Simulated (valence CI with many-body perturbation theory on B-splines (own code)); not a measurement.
# Level structure of Fl81+

Computed by configuration interaction combined with many-body perturbation theory (CI+MBPT): five valence electrons over a frozen Dirac-Fock core [Ar] 3d10, radial functions for each j: 9 s, 9 p, 8 d, 6 f, 3 g, 1 h, with the one-electron correlation potential Σ1 (screened to all orders), the two-electron term Σ2, the three-electron term Σ3, Breit, model QED; selected single and double excitations, second order for the rest, scaled by the run's own slope (own B-spline code, finite nucleus).

No measured spectrum was set against this ion. As an estimate, large intervals hold to a few tenths of a per cent, small ones and those within an open d or f shell to about a per cent. Among the levels kept, up to 730 cm⁻¹ of a level comes from second order outside the variational space, and about a tenth of that is noise between levels of different J, which matters for small intervals. The start configuration was taken from a lighter ion of the sequence.

Levels 1 to 33 of 33, with energies above the lowest level, (4s^2 4p1/2^2 4p3/2) J=3/2. "Leading %" is the weight of the configuration and term that name the level; weights of strongly mixed levels are sums over their largest components and can fall short, so below about 35 % the name and the second component can differ from the true leading terms, or belong to a minority configuration. In the jj column 3d3/2^4 stands for four electrons in 3d with j = 3/2. Lifetimes count E1, E2, E3, M1 and M2 decay at the calculated energies, and are blank where another channel may lead or the interval is too uncertain; long ones can be off by a factor of two.

```
No.  Configuration  Term    J  E (eV)  Leading %  Lifetime                      Leading jj     Second component
  1        4s2 4p3   2P°  3/2     0.0         50                4s^2 4p1/2^2 4p3/2 (100 %)     28 % 4s2 4p3 2D°
  2     4s2 4p2 4d    2D  3/2   307.1         44   12.2 ps      4s^2 4p1/2^2 4d3/2 (100 %)   32 % 4s2 4p2 4d 4F
  3     4s2 4p2 4d    2D  5/2   507.0         37    415 fs      4s^2 4p1/2^2 4d5/2 (100 %)   18 % 4s2 4p2 4d 4D
  4     4s2 4p2 4f   2F°  5/2   832.3         42    542 fs      4s^2 4p1/2^2 4f5/2 (100 %)  29 % 4s2 4p2 4f 4G°
  5     4s2 4p2 4f   2F°  7/2   897.0         38   1.24 ps      4s^2 4p1/2^2 4f7/2 (100 %)  17 % 4s2 4p2 4f 4F°
  6        4s2 4p3   4S°  3/2  1046.1         55    102 ps      4s^2 4p1/2 4p3/2^2 (100 %)     44 % 4s2 4p3 2D°
  7        4s2 4p3   2D°  5/2  1054.9        100   45.8 ps      4s^2 4p1/2 4p3/2^2 (100 %)                     
  8        4s2 4p3   2P°  1/2  1067.7        100    141 ps      4s^2 4p1/2 4p3/2^2 (100 %)                     
  9         4s 4p4    4P  5/2  1264.4         66    147 fs       4s 4p1/2^2 4p3/2^2 (98 %)       31 % 4s 4p4 2D
 10         4s 4p4    2S  1/2  1292.4         63   58.1 fs       4s 4p1/2^2 4p3/2^2 (95 %)       22 % 4s 4p4 4P
 11         4s 4p4    2P  3/2  1293.7         48   31.2 fs       4s 4p1/2^2 4p3/2^2 (90 %)       31 % 4s 4p4 2D
 12     4s2 4p2 4d    4F  5/2  1350.3         46   15.9 ps   4s^2 4p1/2 4p3/2 4d3/2 (99 %)   44 % 4s2 4p2 4d 2F
 13     4s2 4p2 4d    4F  3/2  1352.4         40    356 fs   4s^2 4p1/2 4p3/2 4d3/2 (98 %)   26 % 4s2 4p2 4d 4D
 14     4s2 4p2 4d    4D  1/2  1352.5         80   16.0 ps   4s^2 4p1/2 4p3/2 4d3/2 (99 %)   13 % 4s2 4p2 4d 2P
 15     4s2 4p2 4d    2G  7/2  1360.2         57   47.0 ps   4s^2 4p1/2 4p3/2 4d3/2 (99 %)   25 % 4s2 4p2 4d 2F
 16     4s2 4p2 4d    2D  5/2  1387.8         38   17.9 fs   4s^2 4p1/2 4p3/2 4d3/2 (98 %)   24 % 4s2 4p2 4d 2F
 17     4s2 4p2 4d    2D  3/2  1392.2         36   12.0 fs   4s^2 4p1/2 4p3/2 4d3/2 (92 %)   26 % 4s2 4p2 4d 2P
 18     4s2 4p2 4d    2P  1/2  1393.6         40   15.3 fs   4s^2 4p1/2 4p3/2 4d3/2 (96 %)   32 % 4s2 4p2 4d 4P
 19     4s2 4p2 4d    4D  7/2  1535.6         49   97.9 ps  4s^2 4p1/2 4p3/2 4d5/2 (100 %)   35 % 4s2 4p2 4d 4F
 20     4s2 4p2 4d    2G  9/2  1545.9         66    324 ps  4s^2 4p1/2 4p3/2 4d5/2 (100 %)   34 % 4s2 4p2 4d 4F
 21     4s2 4p2 4d    2P  3/2  1549.2         48    555 fs   4s^2 4p1/2 4p3/2 4d5/2 (99 %)   22 % 4s2 4p2 4d 4P
 22     4s2 4p2 4d    2F  5/2  1552.7         39    584 fs  4s^2 4p1/2 4p3/2 4d5/2 (100 %)   27 % 4s2 4p2 4d 2D
 23      4s 4p3 4d   4D°  5/2  1568.0         29   3.33 ps   4s 4p1/2^2 4p3/2 4d3/2 (99 %)   16 % 4s 4p3 4d 6D°
 24     4s2 4p2 4d    4P  5/2  1568.2         43    205 fs   4s^2 4p1/2 4p3/2 4d5/2 (99 %)   36 % 4s2 4p2 4d 2D
 25      4s 4p3 4d   4D°  3/2  1568.8         30    675 fs   4s 4p1/2^2 4p3/2 4d3/2 (99 %)   19 % 4s 4p3 4d 6D°
 26      4s 4p3 4d   4P°  1/2  1569.8         48   5.45 ps   4s 4p1/2^2 4p3/2 4d3/2 (99 %)   23 % 4s 4p3 4d 6D°
 27     4s2 4p2 4d    2F  7/2  1572.1         69    238 fs   4s^2 4p1/2 4p3/2 4d5/2 (99 %)   18 % 4s2 4p2 4d 4F
 28     4s2 4p2 4d    2D  3/2  1576.9         60    355 fs   4s^2 4p1/2 4p3/2 4d5/2 (99 %)   23 % 4s2 4p2 4d 2P
 29      4s 4p3 4d   2F°  7/2  1578.4         27   3.64 ps   4s 4p1/2^2 4p3/2 4d3/2 (98 %)   22 % 4s 4p3 4d 4F°
 30     4s2 4p2 4d    2P  1/2  1578.6         55    299 fs   4s^2 4p1/2 4p3/2 4d5/2 (99 %)   38 % 4s2 4p2 4d 2S
 31      4s 4p3 4d   2D°  3/2  1594.9         35   56.8 fs   4s 4p1/2^2 4p3/2 4d3/2 (94 %)   14 % 4s 4p3 4d 4D°
 32      4s 4p3 4d   2F°  5/2  1602.0         36   29.4 fs   4s 4p1/2^2 4p3/2 4d3/2 (96 %)   20 % 4s 4p3 4d 4G°
 33      4s 4p3 4d   4D°  1/2  1603.9         44   35.9 fs   4s 4p1/2^2 4p3/2 4d3/2 (96 %)   30 % 4s 4p3 4d 2P°
```

The ionisation energy to 4s2 4p2 3P_0 of the next ion comes out as 6914.6 eV. All 33 levels together are meant to be complete up to 1658.6 eV.

Run time: the run behind this needed 65 s (wall time) on one thread of Arm Neoverse V1. The host was shared with other jobs, which can slow a run.
